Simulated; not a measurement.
`OCBBr` + NH₃ → `NCBBr` + H₂O  (substitution at a C–O bond)

Calculated with an electronic-structure code (gas phase, PBE0-D4/def2-TZVP geometries, no zero-point term in ΔE). CCSD(T)/CBS adds triple-zeta CCSD(T) − MP2 to the extrapolated MP2 energy (def2 sets, frozen cores). This one scheme is used for every species. Functionals use def2-TZVPP. B3LYP here is the variant with VWN-RPA as its local correlation; programs differ in this. For Br outer-core shells are correlated without core-valence functions, which leaves a few kJ/mol of doubt a bond. Scalar relativity is left out up to krypton. One conformer a species, not always the lowest.

(1) Is it downhill or uphill in electronic energy at CCSD(T)/CBS, and by how much? (Best estimate.)

(2) What do these levels give: r2SCAN-D4, PBE0-D4, B3LYP-D4, ωB97X-V, PBE, r2SCAN, B3LYP, HF/def2-TZVPP, MP2/def2-TZVPP, SCS-MP2/def2-QZVPP, HF/CBS(def2), CCSD/CBS(def2)? (An estimate is asked.)

Largest T1 diagnostic among the species: 0.011.

Results:

(1) Computed: Downhill: ΔE = -16.0 kJ/mol.

(2) The calculation gave: r2SCAN-D4 -9.0, PBE0-D4 -12.4, B3LYP-D4 -10.1, ωB97X-V -10.6, PBE -8.0, r2SCAN -8.5, B3LYP -7.4, HF/def2-TZVPP -10.3, MP2/def2-TZVPP -17.5, SCS-MP2/def2-QZVPP -16.4, HF/CBS(def2) -10.8, CCSD/CBS(def2) -16.3 kJ/mol.

From PBE to PBE0 (25 % exact exchange), in def2-TZVPP and without D4, ΔE moves by −3.0 kJ/mol. In def2-TZVPP, CCSD(T) changes the Hartree–Fock value by −3.3 kJ/mol (the triples alone add +0.3 kJ/mol) and MP2 changes it by −7.2 kJ/mol.

Wall-clock times of runs on species here (3 to 9 atoms): PBE0-D4/def2-TZVPP single point (4 runs), 0.2 to 4 s each; CCSD(T)/def2-TZVPP single point (4 runs), 0.3 s to 2.2 min each. They ran on 2 to 4 threads of AMD EPYC 7R13 or Arm Neoverse V1 (where recorded). Some hosts were shared with other jobs. The program was a development build.
